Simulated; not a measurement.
One geometry of C4H4Mo2O8⁺, that is Mo2(O2CH)4 with one electron fewer, several levels of theory.

```yaml
crystal:
  periodic: [false, false, false]
  atoms:
    - {symbol: Mo, position_ang: [0.385754, -0.925867, -0.314660]}
    - {symbol: Mo, position_ang: [-0.384648, 0.926127, 0.315199]}
    - {symbol: O, position_ang: [1.780802, 0.000176, -1.569908]}
    - {symbol: C, position_ang: [1.768765, 1.278348, -1.595219]}
    - {symbol: H, position_ang: [2.495348, 1.804425, -2.253344]}
    - {symbol: O, position_ang: [0.957985, 1.978230, -0.897148]}
    - {symbol: O, position_ang: [1.794995, -0.946988, 1.232252]}
    - {symbol: C, position_ang: [1.788034, 0.054349, 2.027099]}
    - {symbol: H, position_ang: [2.523900, 0.076783, 2.861251]}
    - {symbol: O, position_ang: [0.972133, 1.031044, 1.905008]}
    - {symbol: O, position_ang: [-0.957117, -1.977964, 0.897416]}
    - {symbol: C, position_ang: [-1.769424, -1.278127, 1.593736]}
    - {symbol: H, position_ang: [-2.498804, -1.804287, 2.248695]}
    - {symbol: O, position_ang: [-1.779941, 0.000085, 1.570168]}
    - {symbol: O, position_ang: [-0.971386, -1.031021, -1.904155]}
    - {symbol: C, position_ang: [-1.787714, -0.054662, -2.025806]}
    - {symbol: H, position_ang: [-2.524431, -0.077688, -2.859194]}
    - {symbol: O, position_ang: [-1.794260, 0.947007, -1.231399]}
basis:
  gaussian: {orbitals: def2-SVP, initial_orbitals: start.molden}
total_charge: 1
magnetization: {spin_polarized: true, initial_magnetization: 1}
hamiltonian: {xc: {name: BLYP}, dispersion: d4}
scf: {omitted_lower_state_checks: [starts]}
output: {orbitals: {seedname: orbitals}}
```

The file start.molden holds the orbitals of an earlier run on this structure, at another level or in another basis.

```sh
$ dft run in.yaml --threads 4 --pin off --events-out ev --progress --plain --max-ram 6963MiB
```

It prints (some lines left out):

```
Functional definition: BLYP
2614 factors; their error is unknown
mean field evaluation 1: about -24282.6628 eV, gradient 1.0e1 eV
mean field evaluation 2: about -24283.1926 eV, gradient 4.9e-1 eV
mean field evaluation 4: about -24283.0822 eV, gradient 1.7e-1 eV
mean field evaluation 8: about -24283.0824 eV, gradient 2.1e-5 eV
mean field -24283.08235776 eV, -892.3868169832 hartree, gradient 2.1e-5 eV, S^2 0.753795; 0 other end points of the search recorded, 0 dependent functions left out
reference -24283.08288122 eV, -892.3868362201 hartree; 60, 59 occupied and 190, 191 virtual orbitals, 2614 factors
Total energy: -24284.80479105 eV, -892.4501152393 hartree
Checks for a lower state left out: starts
```

It took 16 s on 4 threads of Arm Neoverse V1 on a shared host.

First input, but with `gaussian: {orbitals: def2-SVP}`, `hamiltonian: {xc: pbe0, dispersion: d4}` (abridged; 34 s):

```
Functional definition: PBE0
mean field evaluation 16: about -24263.9567 eV, gradient 1.8e-3 eV
mean field -24263.95673898 eV, -891.6839634568 hartree, gradient 1.7e-5 eV, S^2 0.760933
Total energy: -24264.66207184 eV, -891.7098839616 hartree
Checks for a lower state left out: starts
```

As the first input, with `hamiltonian: {xc: pbe, dispersion: d4}` (abridged; 16 s):

```
Functional definition: PBE
mean field -24268.06299876 eV, -891.8348657206 hartree, gradient 3.6e-5 eV, S^2 0.754636
Total energy: -24268.87944839 eV, -891.8648696909 hartree
Checks for a lower state left out: starts
```

Geometry: PBE-D4/def2-SVP, that of the neutral singlet.

In the def2 sets Mo takes a core potential; there is no spin–orbit coupling.
